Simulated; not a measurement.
Consider the formal exchange of groups at a Ga–O bond: `S[SiH](Cl)[O][GaH2]` + `[CH3][AlH][Cl]` → `[CH3][Al]([Cl])[GaH2]` + `O[SiH](S)Cl`.

Isolated molecules relaxed with PBE0-D4/def2-TZVP; ΔE leaves out vibrations. CCSD(T)/CBS adds triple-zeta CCSD(T) − MP2 to the extrapolated MP2 energy (def2 sets, frozen cores). DFT in def2-TZVPP. For Ga outer-core shells are correlated without core-valence functions, which leaves a few kJ/mol of doubt a bond. Scalar relativity is left out up to krypton. One conformer a species, not always the lowest.

`S[SiH](Cl)[O][GaH2]`:

Cartesian coordinates in Å:
```
S 0.620 2.035 -0.996
Si 0.295 -0.066 -1.146
Cl -1.549 -0.214 -2.045
O 0.309 -0.800 0.286
Ga -0.706 -0.714 1.774
H 1.850 1.875 -0.475
H 1.288 -0.711 -2.025
H -2.022 0.108 1.671
H -0.085 -1.513 2.954
```

`[CH3][AlH][Cl]`:

Z-matrix (Å, degrees):
```
C
Al 1 1.938
H 1 1.091 2 112.6
H 1 1.095 2 110.5 3 121.1
H 1 1.095 2 110.6 3 -121.2
Cl 2 2.105 1 119.4 3 0.3
H 2 1.579 1 124.6 3 -179.6
```

`[CH3][Al]([Cl])[GaH2]`:

Z-matrix (Å, degrees):
```
C
Al 1 1.946
H 1 1.093 2 113.1
H 1 1.095 2 110.3 3 121.4
H 1 1.095 2 110.1 3 -121.1
Cl 2 2.122 1 115.7 3 -178.6
Ga 2 2.513 1 130.8 3 1.5
H 7 1.578 2 122.4 1 90.3
H 7 1.578 2 122.4 1 -91.0
```

`O[SiH](S)Cl`:

Cartesian coordinates in Å:
```
O 0.267 -0.742 1.490
Si -0.271 0.199 0.276
S -0.258 -0.942 -1.519
Cl 0.899 1.865 -0.003
H 1.113 -1.181 1.379
H -1.605 0.664 0.687
H -0.144 0.137 -2.311
```

Problem. Is it downhill or uphill in electronic energy at CCSD(T)/CBS, and by how much? (An estimate is asked.)

Solution. The calculation gave: Uphill: ΔE = +68.7 kJ/mol.

Problem. What do these levels give: PBE-D4, BLYP-D4, B97M-V, PBE-QIDH, PBE0, r2SCANh, BHLYP, MP2/def2-SVP, CCSD/def2-SVP, MP2/def2-TZVPP, HF/def2-QZVPP, MP2/def2-QZVPP? (Best estimate.)

Solution. The calculation gave: PBE-D4 51.5, BLYP-D4 68.7, B97M-V 78.3, PBE-QIDH 66.9, PBE0 52.3, r2SCANh 65.7, BHLYP 71.4, MP2/def2-SVP 96.6, CCSD/def2-SVP 88.7, MP2/def2-TZVPP 80.6, HF/def2-QZVPP 84.1, MP2/def2-QZVPP 78.8 kJ/mol.

Largest T1 diagnostic among the species: 0.013.

At CCSD(T), def2-SVP lies +20.3 kJ/mol from the extrapolated value and def2-TZVPP +4.1 kJ/mol. Leaving LDA and LC-ωPBE aside and taking each functional with its dispersion term where it has one, the values spread over 26.8 kJ/mol, from PBE-D4 to B97M-V. LDA lies +3.3 kJ/mol from PBE without D4.

Wall-clock times of runs on species here (7 to 9 atoms): BLYP-D4/def2-TZVPP single point (4 runs), 1.8 to 3 s each on 2 to 4 threads; LC-wPBE/def2-TZVPP single point (3 runs), 3.2 to 3.9 s each on 2 to 4 threads; CCSD(T)/def2-SVP single point (4 runs), 1.1 to 7.5 s each on 2 to 4 threads; MP2/def2-QZVPP single point (3 runs), 11 to 26 s each on 2 to 4 threads; PBE0-D4/def2-TZVP relaxation (4 runs), 8 s to 3 min each on 2 to 4 threads, plus one NVIDIA H100 GPU for one of the runs; PBE0-D4/def2-TZVP vibrational analysis (4 runs), 46 s to 2.6 min each on 2 to 4 threads, plus one NVIDIA H100 GPU for one of the runs. They ran on various AMD EPYC and Arm Neoverse processors (where recorded). Some hosts and some GPUs were shared with other jobs. The program was a development build.
